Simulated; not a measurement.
Reaction (atomization): `C[SiH](O)[SeH]` → C• + 6 H• + O• + Se• + Si•

Calculated with an electronic-structure code (gas phase, PBE0-D4/def2-TZVP geometries, no zero-point term in ΔE). CCSD(T)/CBS adds triple-zeta CCSD(T) − MP2 to the extrapolated MP2 energy (def2 sets, frozen cores). This one scheme is used for every species, atoms too. For atomizations the MP2-based limit and the directly extrapolated one differ by several kJ/mol either way, and by 10 to 25 for some Ge, Se and Sn compounds, so smaller differences from it don't rank the levels. Functionals use def2-TZVPP. B3LYP here is the variant with VWN-RPA as its local correlation; programs differ in this. Open shells (•) are unrestricted, without spin–orbit coupling. Spin–orbit coupling would lower the free atoms: a little for C, O, Si; clearly for Se. Bonds to Se are less sure, by a few kJ/mol each and by 10 to 20 or more in all where they break to atoms, as the def2 sets lack core-valence functions. Scalar relativity is left out up to krypton. Each species was taken in one conformer, which may not be the lowest.

`C[SiH](O)[SeH]`:

Cartesian coordinates in Å:
```
C 0.036 -0.380 -1.338
Si -0.430 0.352 0.298
O 0.632 1.580 0.567
Se -0.412 -1.172 2.001
H -0.657 -1.177 -1.614
H 0.013 0.390 -2.113
H 1.045 -0.796 -1.300
H -1.840 0.826 0.323
H 0.639 1.957 1.449
H 0.973 -1.579 1.729
```

(1) What is ΔE at CCSD(T)/CBS? (Estimate.)

(2) What do these levels give: PBE-D4, B97M-V, B3LYP-D4, r2SCANh-D4, r2SCAN0-D4, revPBE, B3LYP, CAM-B3LYP, HF/def2-SVP, CCSD/def2-SVP, CCSD(T)/def2-SVP, HF/def2-TZVPP? (Best estimate.)

Largest T1 diagnostic among the species: 0.012.

Results:

(1) The calculation gave: +3517.6 kJ/mol.

(2) Computed: PBE-D4 3525.4, B97M-V 3502.8, B3LYP-D4 3488.0, r2SCANh-D4 3488.6, r2SCAN0-D4 3460.6, revPBE 3386.5, B3LYP 3452.9, CAM-B3LYP 3482.7, HF/def2-SVP 2535.5, CCSD/def2-SVP 3226.0, CCSD(T)/def2-SVP 3256.0, HF/def2-TZVPP 2558.5 kJ/mol.

From PBE to PBE0 (25 % exact exchange), in def2-TZVPP and without D4, ΔE moves by −43.5 kJ/mol: exact exchange takes away binding that semilocal exchange gives to molecules. The D4 term adds +35.0 kJ/mol with B3LYP and +18.4 kJ/mol with PBE0; it sums over pairs of atoms, weighted by their polarisabilities, and B3LYP, whose exchange is more repulsive, gets the larger term. Leaving LDA and LC-ωPBE aside and taking each functional with its dispersion term where it has one, the values, not all of them listed here, spread over 120.3 kJ/mol, from BHLYP-D4 to PBE-D4. LDA lies +462.2 kJ/mol from PBE without D4, its usual overbinding.

Wall-clock times of runs on species here (10 atoms): PBE-D4/def2-TZVPP single point, 1.4 s; PBE0-D4/def2-TZVPP single point, 1.6 s; r2SCAN0-D4/def2-TZVPP single point, 2.4 s; CCSD(T)/def2-SVP single point, 2.9 s; PBE0-D4/def2-TZVP relaxation, 14 s; PBE0-D4/def2-TZVP vibrational analysis, 77 s. They ran on 4 threads of Intel Xeon 6975P-C. The hosts were shared, and the program was a development build.
